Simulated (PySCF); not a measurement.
Shifts of the heteroatoms

Molfile (atoms numbered from 1):
```
C6H11N3Si
     RDKit          3D

 21 22  0  0  0  0  0  0  0  0999 V2000
    2.4392   -1.2371    0.4207 C   0  0  0  0  0  0  0  0  0  0  0  0
    1.6772    0.0245    0.2353 C   0  0  0  0  0  0  0  0  0  0  0  0
    2.2914    1.2152    0.0310 N   0  0  0  0  0  0  0  0  0  0  0  0
    1.4223    2.1337   -0.0886 N   0  0  0  0  0  0  0  0  0  0  0  0
    0.1913    1.6022    0.0285 N   0  0  0  0  0  0  0  0  0  0  0  0
   -1.2131    2.6494   -0.1127 Si  0  0  0  0  0  4  0  0  0  0  0  0
    0.3156    0.2590    0.2336 C   0  0  0  0  0  0  0  0  0  0  0  0
   -0.8481   -0.6177    0.4264 C   0  0  0  0  0  0  0  0  0  0  0  0
   -1.7513   -0.9246   -0.7379 C   0  0  0  0  0  0  0  0  0  0  0  0
   -0.8697   -1.9929   -0.1711 C   0  0  0  0  0  0  0  0  0  0  0  0
    2.6193   -1.7167   -0.5418 H   0  0  0  0  0  0  0  0  0  0  0  0
    1.8886   -1.9254    1.0579 H   0  0  0  0  0  0  0  0  0  0  0  0
    3.4024   -1.0103    0.8701 H   0  0  0  0  0  0  0  0  0  0  0  0
   -2.0912    2.3104    1.0074 H   0  0  0  0  0  0  0  0  0  0  0  0
   -0.6451    3.9840   -0.0421 H   0  0  0  0  0  0  0  0  0  0  0  0
   -1.8598    2.3410   -1.3880 H   0  0  0  0  0  0  0  0  0  0  0  0
   -1.3303   -0.4891    1.3910 H   0  0  0  0  0  0  0  0  0  0  0  0
   -2.8144   -0.9793   -0.5609 H   0  0  0  0  0  0  0  0  0  0  0  0
   -1.4897   -0.5135   -1.7011 H   0  0  0  0  0  0  0  0  0  0  0  0
   -0.0191   -2.3063   -0.7560 H   0  0  0  0  0  0  0  0  0  0  0  0
   -1.3244   -2.7897    0.3979 H   0  0  0  0  0  0  0  0  0  0  0  0
  1  2  1  0
  2  3  1  0
  3  4  2  0
  4  5  1  0
  5  6  1  0
  5  7  1  0
  7  8  1  0
  8  9  1  0
  9 10  1  0
  7  2  2  0
 10  8  1  0
  1 11  1  0
  1 12  1  0
  1 13  1  0
  6 14  1  0
  6 15  1  0
  6 16  1  0
  8 17  1  0
  9 18  1  0
  9 19  1  0
 10 20  1  0
 10 21  1  0
M  END
```

PySCF 2.14.0 with density-fitted response routines calculation with shieldings: GIAO PBE0/pcSseg-1 and geometry: GFN2-xTB; fast rotation and ring inversion assumed for equivalent nuclei, gas phase, non-relativistic, one conformer.

Question: Where does ²⁹Si resonate?

Answer: 
| atoms | environment | σ (ppm) | δ (ppm) |
| --- | --- | --- | --- |
| Si6 | silicon bonded to N, 3 H | 403.0 | -51.3 |

Shieldings were converted by a linear fit to measured shifts: ²⁹Si: δ = 279.94 − 0.822σ (rms 8.9 ppm, 72 shifts, 25.8 ppm with the 6 outliers that the fit left out vs TMS, solution or neat liquid). A few per cent of atoms miss by over 2 rms, more outside the fitted compound classes.

On a 300 MHz spectrometer ²⁹Si resonates near 59.6 MHz, so 1 ppm is 59.6 Hz.

Question: What are the ¹⁵N shifts?

Answer: 
| atoms | environment | σ (ppm) | δ (ppm) |
| --- | --- | --- | --- |
| N4 | pyridine-type nitrogen of an azole | -149.0 | -10.8 |
| N3 | pyridine-type nitrogen of an azole | -134.6 | -24.1 |
| N5 | pyrrole-type ring nitrogen | 6.0 | -153.6 |

Shieldings were converted by a linear fit to measured shifts: ¹⁵N (scatter 6.3 ppm rms vs CH3NO2, solution or neat liquid). Occasional misses reach two or three times the rms, and more in compound classes unlike the fitted ones.

On a 300 MHz spectrometer ¹⁵N resonates near 30.4 MHz, so 1 ppm is 30.4 Hz.

Time and hardware: the PBE0/pcSseg-1 NMR shielding run behind this (21 atoms in its input) took 2.1 min on one thread (processor not recorded).
